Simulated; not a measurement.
Reactions of CH7FGeSi (`[F][GeH2][CH2][SiH3]`).

Computed with an electronic-structure code on PBE0-D4/def2-TZVP structures; ΔE is electronic, products minus reactants. CCSD(T)/CBS is the MP2 limit (def2-TZVPP, def2-QZVPP) plus CCSD(T) − MP2 in def2-TZVPP, frozen cores. This one scheme is used for every species. Functionals use def2-TZVPP. Elements past krypton have def2 core potentials. For As, Ge, In, Sb outer-core shells are correlated without core-valence functions, which leaves a few kJ/mol of doubt a bond. Scalar relativity is left out up to krypton. One conformer a species, not always the lowest.

```csv
reaction,B2PLYP (kcal/mol),MP2/CBS(def2) (kcal/mol),ωB97X-V (kcal/mol)
`[F][GeH2][CH2][SiH3]` + `[OH][SbH2]` → `[SiH3]C[O][SbH2]` + `[F][GeH3]`,27.0,30.4,26.4
`[F][GeH2][CH2][SiH3]` + `O[AsH2]` → `O[AsH][SiH3]` + `[CH3][GeH2][F]`,-5.8,-4.8,-5.1
`[F][GeH2][CH2][SiH3]` + `[OH][SbH2]` → `[SiH3][O][SbH2]` + `[CH3][GeH2][F]`,-24.7,-23.6,-23.3
`[F][GeH2][CH2][SiH3]` + `C=C(O)Cl` → `C=C(Cl)O[SiH3]` + `[CH3][GeH2][F]`,-21.8,-21.0,-20.4
`[F][GeH2][CH2][SiH3]` + `C=[CH][InH2]` → `C=[C]([SiH3])[InH2]` + `[CH3][GeH2][F]`,-1.9,-2.3,-1.2
`[F][GeH2][CH2][SiH3]` + `N=C[SiH3]` → `[F][GeH2]/[N]=C/[SiH3]` + `C[SiH3]`,-5.3,-3.8,-4.2
`[F][GeH2][CH2][SiH3]` + `OC(F)(F)F` → `[F][GeH2][O]C(F)(F)F` + `C[SiH3]`,-11.5,-9.1,-11.1
`[F][GeH2][CH2][SiH3]` + `FC(F)Cl` → `FC(F)(Cl)C[SiH3]` + `[F][GeH3]`,5.9,6.9,4.6
`[F][GeH2][CH2][SiH3]` + NH₃ → `[NH2][GeH2][F]` + `C[SiH3]`,-7.1,-4.9,-6.3
`[F][GeH2][CH2][SiH3]` + `C[SiH2][AlH][F]` → `C[SiH2][Al]([F])[SiH3]` + `[CH3][GeH2][F]`,-2.0,0.6,-1.8
```

Give the CCSD(T)/CBS values in the same order. (An estimate is asked.)

The program gave: 28.6, -5.0, -23.1, -20.5, -1.7, -3.4, -9.3, 6.3, -4.9, -1.4 kcal/mol.

Largest T1 diagnostic: 0.014, for `[OH][SbH2]`.

Wall times of runs on species here (4 to 13 atoms): PBE0-D4/def2-TZVPP single point (23 runs), 0.46 to 9 s each; PBE0-D4/def2-TZVP vibrational analysis (17 runs), 7.5 s to 2.8 min each. They ran on 2 to 4 threads of various AMD EPYC, Arm Neoverse and Intel Xeon processors (where recorded). Some hosts were shared with other jobs. The program was a development build.
